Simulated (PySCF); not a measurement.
The gradient vanishes at this geometry of PH5.

```xyz
6

P      0.0000     0.0000    -0.0724
H     -0.0001    -0.0001     1.3404
H      1.4536     0.0000    -0.3170
H      0.0000     1.4536    -0.3170
H     -1.4536     0.0001    -0.3169
H      0.0001    -1.4536    -0.3169
```
Charge 0, spin multiplicity 1.

Q: Is this stationary point a minimum or a saddle point for PBE0-D3(BJ)/def2-SVP, restricted, density fitting as run in PySCF 2.14.0? Give the evidence from the Hessian.

A: First-order saddle, 203i cm⁻¹. Harmonic wavenumbers (cm⁻¹): 203i, 994, 994, 1044, 1348, 1348, 1577, 1903, 2070, 2070, 2211, 2518. The lowest imaginary mode moves mainly H4, H3, H6, H5. Stepping along it and relaxing lowers the energy by 1.18 kcal/mol: the bonds are kept, as the stereoisomer [H][P@TB15]([H])([H])([H])[H], in a shape that is trigonal bipyramidal (that point against this one: sorted bond angles differing by up to 41°), and the point group is then D3h (minimum). Grid noise in these wavenumbers is a few cm⁻¹. Another start of this set ends 37.3 kcal/mol lower than the final point (H3P + H2, closest contact P···H 3.06 Å; Cs).
